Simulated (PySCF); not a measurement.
The PySCF input:
```python
from pyscf import gto, scf, dft

mol = gto.M(
    atom='''
C     1.833243    0.136381    0.350902
C     0.426914    0.306542   -0.212078
O    -0.281244    1.349719    0.431555
C    -0.388148   -0.992232   -0.108470
O    -1.676429   -0.822088   -0.637819
H     2.366671    1.082755    0.307578
H     1.788491   -0.193451    1.388202
H     2.381337   -0.603164   -0.225210
H     0.472132    0.613559   -1.262298
H    -0.255949    1.193853    1.383705
H     0.090005   -1.794660   -0.673389
H    -0.449458   -1.295487    0.950909
H    -1.963906    0.071405   -0.401505
''',
    basis='sto-3g',
    charge=0,
    spin=0,
    verbose=4,
)

mf = dft.RKS(mol)
mf.xc = 'wb97x'
mf.grids.atom_grid = (99, 590)
mf.grids.prune = None
mf.kernel()
```

**Question.** What nuclear repulsion energy does WB97X/STO-3G (PySCF) give?

**Answer.** 195.3282 Eh

**Question.** Estimate the dipole moment that WB97X/STO-3G returns for this input.

**Answer.** 1.94 D

**Question.** Give the Mulliken (on the basis functions themselves) charges in atom order at the level WB97X/STO-3G.

**Answer.** C1 -0.24, C2 0.03, O3 -0.29, C4 -0.05, O5 -0.29, H6 0.08, H7 0.07, H8 0.08, H9 0.08, H10 0.19, H11 0.08, H12 0.05, H13 0.20

**Question.** What HOMO energy does WB97X/STO-3G give?

**Answer.** -6.33 eV

**Question.** What number of basis functions does WB97X/STO-3G give?

**Answer.** 33

**Question.** Estimate the HOMO-LUMO gap that WB97X/STO-3G returns for this input.

**Answer.** 17.41 eV

**Question.** Roughly what does it cost on one core?

**Answer.** very roughly 18 core-seconds.
